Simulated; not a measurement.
The multiplicity was assumed; other spin states weren't computed.

B3LYP has the VWN-RPA correlation part, as in Gaussian. 

Cu2F2H12N4 (charge +2), start 2 (charge 2, multiplicity 3)

Method: B3LYP-D3(BJ)/def2-TZVP // r2SCAN-D4/def2-SVP.

The highest occupied spin orbital comes out as -15.45 eV and the total energy is -3706.9210 Ha. The cost is around 2.1 core-minutes (rough).

```xyz
20

Cu     1.4667    -0.0007    -0.0006
Cu    -1.4673     0.0006     0.0010
F      0.0002     1.2391     0.0599
F     -0.0009    -1.2391    -0.0599
N      2.7573     1.5279     0.0738
H      3.3673     1.6272    -0.7458
H      2.1886     2.3818     0.1201
H      3.3737     1.5424     0.8945
N      2.7559    -1.5303    -0.0767
H      3.3651    -1.6311     0.7433
H      2.1864    -2.3836    -0.1243
H      3.3729    -1.5445    -0.8969
N     -2.7558     1.5311     0.0723
H     -3.3703     1.6258    -0.7444
H     -3.3675     1.5513     0.8963
H     -2.1862     2.3848     0.1102
N     -2.7572    -1.5287    -0.0696
H     -3.3710    -1.6230     0.7476
H     -3.3696    -1.5482    -0.8930
H     -2.1884    -2.3829    -0.1081
```
Charge +2, spin multiplicity 3.
